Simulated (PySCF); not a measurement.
Compounds:

A. SMILES F[C@]1(C=C)C[Si@H](CCl)C1
B. `F/C=C1C=C/C(=C/C#N)[SiH2]\1`
C. `N#CC1=CC[SiH2]/C1=C\F`

Spectrum 1. $^{1}$H NMR (400 MHz, computed): δ 6.08 (m, 1H), 5.70 (m, 1H), 5.36 (m, 1H), 4.52 (m, 1H), 3.16 (d, 2H), 2.21 (m, 2H), 1.84 (m, 2H). $^{13}$C{$^{1}$H} NMR (computed): δ 150.0 (CH), 114.7 (CH2), 95.0 (C), 32.3 (CH2), 31.8 (CH2).

Spectrum 2. $^{1}$H NMR (400 MHz, computed): δ 7.94 (m, 1H), 6.98 (t, 1H), 4.85 (m, 2H), 1.94 (m, 2H). $^{13}$C{$^{1}$H} NMR (computed): δ 170.1 (CH), 161.1 (CH), 122.2 (C), 121.6 (C), 119.8 (C), 17.4 (CH2).

Spectrum 3. $^{1}$H NMR (400 MHz, computed): δ 7.54 (m, 1H), 6.82 (d, 1H), 6.77 (m, 1H), 5.92 (s, 1H), 4.97 (s, 2H). $^{13}$C{$^{1}$H} NMR (computed): δ 170.2 (C), 162.2 (CH), 148.8 (CH), 144.7 (CH), 125.2 (C), 119.8 (C), 110.9 (CH).

[PySCF 2.14: geometry: GFN2-xTB; σ from GIAO-PBE0/pcSseg-1; non-relativistic Hamiltonian; no solvent; averaged over atoms made equivalent by symmetry, fast rotation or ring inversion; one computed conformer]

Chemical shifts δ = σref − σ; $^{1}$H, $^{13}$C vs TMS, all at this level. Splittings of carbon signals by F and P are missing where no couplings were computed. Where no couplings were computed, multiplicities follow the n + 1 count of equivalent neighbours, and m marks all less simple cases (inequivalent or close neighbours, rings, F or P nearby). Shifts are as computed. Against solution values, carbons near 30 ppm lie about +3 ppm off and those near 130 ppm about +5 ppm; carbons on Cl a further +6 ppm. Of 1309 compounds with measured shifts, 239 miss one by over three times the rms of a fit or turn the order of signals round; such compounds aren't used in these exercises. Carbons bonded to Cl come out too deshielded.

Problem. Which spectrum belongs to which compound?

Solution. 1–A, 2–C, 3–B.

- Spectrum 1 (A): 5 $^{13}$C signals; δC 150.0 is an alkene CH; δC 114.7 is a terminal =CH2 carbon.
- Spectrum 2 (C): 6 $^{13}$C signals; δC 161.1 is an alkene CH; δC 122.2 is a fully substituted alkene carbon.
- Spectrum 3 (B): 7 $^{13}$C signals; δC 162.2 is an alkene CH; δC 148.8 is an alkene CH.

Timing: 3 timed runs behind this (PBE0/pcSseg-1 NMR shielding; inputs of 15 to 19 atoms) took 47 to 82 s of wall time each, on one thread of Arm Neoverse N1 or Arm Neoverse V1. The hosts were shared with other jobs, which can slow a run.
